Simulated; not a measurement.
## 1,2-elimination

Start structure (CH₈N₂Si, singlet), relaxed at PBE0-D4/def2-TZVP:

Si1  (0.404, 0.599, 0.652)
N2  (1.754, -0.185, 1.352)
N3  (-0.104, -0.318, -0.698)
C4  (-1.443, -0.341, -1.239)
H5  (0.604, -0.632, -1.343)
H6  (0.906, 1.983, 0.394)
H7  (-0.833, 0.717, 1.481)
H8  (1.693, -1.120, 1.721)
H9  (2.479, 0.351, 1.798)
H10  (-1.592, 0.361, -2.070)
H11  (-1.712, -1.342, -1.593)
H12  (-2.156, -0.073, -0.456)
(Å)

The step: CH₈N₂Si ([CH3][NH][SiH2][NH2]) → CH₅NSi ([CH3][N][SiH2]) + NH₃ (still joined by a long Si–N bond); bonds formed: N2–H5; bonds broken: N3–H5; bonds weakened to dative contacts: Si1–N2. Program: an electronic-structure code. Basis: def2-TZVPP and def2-QZVPP. Cores are frozen in the correlated methods. Extrapolation: Hartree–Fock as exp(−7.88 √X), correlation as X^−2.97. Energies below are by CCSD(T) at an estimated basis limit (MP2 extrapolated from triple and quadruple zeta, plus CCSD(T) − MP2 in triple zeta).

Question: What are the electronic barrier and the energy of the step, from the start structure to the end structure? (To be estimated.)

Answer: By the calculation: Barrier 2.330 eV; step energy 2.132 eV (uphill); reverse barrier, their difference, 0.198 eV. Barrier and step energy count from the start structure, the reverse barrier from the end structure.

The saddle point: One imaginary mode of 986i cm⁻¹.
```tsv
pair	start (Å)	saddle (Å)	end (Å)
N2–H5	2.96	1.17	1.03
Si1–N2	1.71	1.86	1.93
N3–H5	1.01	1.52	2.22
```

Zero-point energy (harmonic, PBE0-D4): ZPE is 2.666 eV at the start and 2.550 eV at the saddle, so the barrier goes from 2.330 to 2.214 eV.

First-order rate constant out of the start structure at 898 K by transition-state theory, with harmonic vibrational free energies alone and no tunnelling: ΔA‡ = 2.312 eV, so k = (kB T/h) exp(−ΔA‡/kB T) ≈ 10^0 s⁻¹ (an order of magnitude at best: rotation, the number of equivalent paths and anharmonicity are left out).

The T1 diagnostic stays at or below 0.015.

Labels in which every atom is bracketed show which atoms are joined, not bond orders.

For scale, one of the runs: CCSD(T)/def2-TZVPP, 247 basis functions, launched by `dft run in.yaml --threads 4 --pin off --events-out ev --progress --plain --max-ram 9574MiB`. Time: 110 s of wall clock on 4 CPU threads of an Arm Neoverse V2; the host was shared. Peak host memory: 5.1 GiB.
